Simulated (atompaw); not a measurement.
Cutoff test, As, PAW (atompaw)

- Element: As
- Generator: atompaw 4.2.0.5
- Type: PAW
- Functional: LDA (PW92)
- Relativity: scalar-relativistic
- Frozen core: [Ne]
- Valence charge: 23
- Reference configuration: 3s2 3p6 3d10 4s2 4p3
- Partial waves: 3s (bound): rc 0.80 bohr; 4s (bound): rc 1.20 bohr; 3p (bound): rc 0.75 bohr; 4p (bound): rc 0.95 bohr; 3d (bound): rc 1.10 bohr; 3d channel at -1.3 Ry: rc 1.20 bohr
- Local potential: troulliermartins scheme with l = 3 at 0 Ry, radius 0.95 bohr
- Core correction: smooth core density matched at 0.65 bohr
- Augmentation charge: sinc compensation charge, radius 1.15 bohr; PAW radius 1.20 bohr; waves and projectors: custom polynom vanderbiltortho

The pseudo-atom Hamiltonian at the reference potential is diagonalised in spherical Bessel functions j_l(qr) that vanish at 20 bohr, with q² up to the cutoff. All-electron valence levels (Ry): 3s -13.9280, 4s -1.0804, 3p -9.8059, 4p -0.3926, 3d -3.0059.

How do the lowest levels (Ry) of each channel move with the cutoff, and are there ghosts?

```
cutoff (Ry)      s #1     s #2     p #1     p #2    p #3     d #1    d #2    f #1    f #2  Σ f·Δε (mRy)
          8   -6.5118  -0.4595  -1.1674   0.0020  0.0849   0.0617  0.1358  0.1136  0.2414       99765.4
         15   -9.8703  -0.8216  -1.6042  -0.0159  0.0727   0.0616  0.1350  0.1136  0.2414       89648.3
         21  -12.2323  -1.0111  -1.8735  -0.0293  0.0665   0.0614  0.1338  0.1136  0.2414       82887.2
         35  -13.7125  -1.0781  -4.1673  -0.1869  0.0404  -1.4358  0.0630  0.1136  0.2414       50585.5
         50  -13.9158  -1.0798  -7.7545  -0.3570  0.0302  -2.8283  0.0626  0.1136  0.2414       14217.2
         60  -13.9256  -1.0800  -8.9055  -0.3834  0.0290  -2.9534  0.0626  0.1136  0.2414        5961.1
         90  -13.9270  -1.0804  -9.7499  -0.3922  0.0286  -2.9987  0.0626  0.1136  0.2414         411.2
        120  -13.9278  -1.0804  -9.8030  -0.3924  0.0286  -3.0034  0.0626  0.1136  0.2414          43.4
        180  -13.9280  -1.0804  -9.8046  -0.3926  0.0286  -3.0056  0.0626  0.1136  0.2414          11.1
        230  -13.9280  -1.0804  -9.8057  -0.3926  0.0286  -3.0059  0.0626  0.1136  0.2414           1.6
        350  -13.9280  -1.0804  -9.8059  -0.3926  0.0286  -3.0059  0.0626  0.1136  0.2414           0.3
        400  -13.9280  -1.0804  -9.8059  -0.3926  0.0286  -3.0059  0.0626  0.1136  0.2414           0.0
```

Result: no extra level below or beside the all-electron valence levels (s, p, d, f tested); 10 mRy is reached at 200 Ry and 1 mRy at 260 Ry.

Cost: the atompaw run behind this took 8.1 s (wall time) on one thread (processor not recorded).
